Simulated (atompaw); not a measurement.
gadolinium (Gd) PAW (atompaw): all-electron and pseudo phase curves

atompaw 4.2.0.5 input, output lines left out:

```
Gd 64
LDA-PW scalarrelativistic loggrid 2001 logderivrange -4 5 226
6 6 5 4 0 0
6 0 1.5
6 1 0.5
5 2 1
4 3 7
0 0 0
c
c
c
c
c
v
c
c
c
v
v
c
c
v
v
3
3.00 2.35 2.55 2.50
y
4
n
n
y
0.95
n
y
-0.2
n
bloechl gaussian
4 0 troulliermartins
```

The phase is arctan(r·u′/u) with u = r·R(r), unwrapped; energies in Ry, scanned from -4 to 5 Ry. A pole is an energy at which the radial function vanishes at the test radius. The pseudo phase is shifted by a multiple of π to meet the all-electron one at the reference energy, and phase errors are pseudo minus all-electron; the curves can meet again beyond the range given. Levels narrower than the energy grid can be missing from the lists of poles. n/a: not evaluated, since a narrow level or a reset projector energy made the automatic matching unsafe.

```json
{"channel": "s", "radius (bohr)": "3.00", "reference energy (Ry)": "-0.34", "poles, all-electron": "-3.68, 2.06", "poles, pseudo": "2.03", "unbroken range about the reference energy with phases within 0.05 rad": "n/a", "phase error 1 Ry above the reference energy (rad)": "n/a"}
{"channel": "p", "radius (bohr)": "3.00", "reference energy (Ry)": "-0.13", "poles, all-electron": "-1.94, 3.31", "poles, pseudo": "-1.94, 3.12", "unbroken range about the reference energy with phases within 0.05 rad": "below 4.3", "phase error 1 Ry above the reference energy (rad)": "-0.012"}
{"channel": "d", "radius (bohr)": "3.00", "reference energy (Ry)": "-0.24", "poles, all-electron": "0.41", "poles, pseudo": "0.41", "unbroken range about the reference energy with phases within 0.05 rad": "the whole range", "phase error 1 Ry above the reference energy (rad)": "-0.000"}
{"channel": "f", "radius (bohr)": "3.00", "reference energy (Ry)": "-0.70", "poles, all-electron": "-0.68, 3.09", "poles, pseudo": "-0.68, 3.66", "unbroken range about the reference energy with phases within 0.05 rad": "below 1.1", "phase error 1 Ry above the reference energy (rad)": "+0.001"}
```

Note: ghost state, extra bound levels that the all-electron valence spectrum of the same l lacks: s at -15.5 eV. A true bound ghost makes a file unfit for plane-wave use.

Phases in the d channel:

```tsv
E (Ry)	all-electron	pseudo
-4.00	1.398	1.398
-3.76	1.392	1.392
-3.52	1.385	1.385
-3.28	1.378	1.378
-3.04	1.369	1.369
-2.80	1.359	1.359
-2.56	1.347	1.347
-2.32	1.334	1.334
-2.08	1.317	1.317
-1.84	1.295	1.295
-1.60	1.267	1.267
-1.36	1.227	1.227
-1.12	1.167	1.167
-0.88	1.060	1.060
-0.64	0.820	0.820
-0.40	0.066	0.066
-0.16	-1.009	-1.009
0.08	-1.384	-1.384
0.32	-1.534	-1.534
0.56	-1.620	-1.620
0.80	-1.682	-1.682
1.04	-1.738	-1.738
1.28	-1.794	-1.794
1.52	-1.861	-1.861
1.76	-1.951	-1.952
2.00	-2.090	-2.091
2.24	-2.340	-2.345
2.48	-2.837	-2.850
2.72	-3.552	-3.572
2.96	-4.035	-4.050
3.20	-4.276	-4.286
3.44	-4.407	-4.416
3.68	-4.489	-4.496
3.92	-4.545	-4.551
4.16	-4.585	-4.592
4.40	-4.617	-4.624
4.64	-4.643	-4.651
4.88	-4.665	-4.673
```

Timing: the atompaw run behind this took 20 s of wall time on one thread (processor not recorded).
